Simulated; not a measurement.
Isoelectronic series with 11 electrons, all held in the configuration [Ne] 3s1, which need not be the ground one along the series. All-electron calculation, Dirac Kohn-Sham, PBE, spin-unpolarised, spherical densities, finite nucleus; Fermi nuclear charge, rms radius of each element as measured or else 0.836 A^(1/3) + 0.57 fm. Program: a radial shooting solver on a logarithmic mesh with Libxc functionals. Total energies (hartree) and orbital eigenvalues (eV):

ion    E (hartree)      3s1/2      2p3/2
K8+     -580.13210  -165.8329  -444.2738
Co16+  -1267.36125  -530.1381  -1300.587
Br24+  -2230.60436  -1096.520  -2595.008
Tc32+  -3479.69987  -1871.726  -4329.813
Sb40+  -5028.17463  -2865.696  -6508.738
Pr48+   -6894.1138  -4091.987  -9136.742
Ho56+   -9101.4220  -5568.685  -12219.98
Re64+  -11681.9636  -7319.931  -15765.78
Bi72+  -14678.4844  -9378.119  -19782.73
Pa80+  -18149.4807  -11787.43  -24280.60
Es88+  -22177.5632  -14609.70  -29270.34
Bh96+  -26883.2359  -17933.78  -34764.00

Time and hardware: 12 timed runs behind this took 0.04 s of wall time each, on one thread of Arm Neoverse V2. The hosts were shared, so the times are rough.
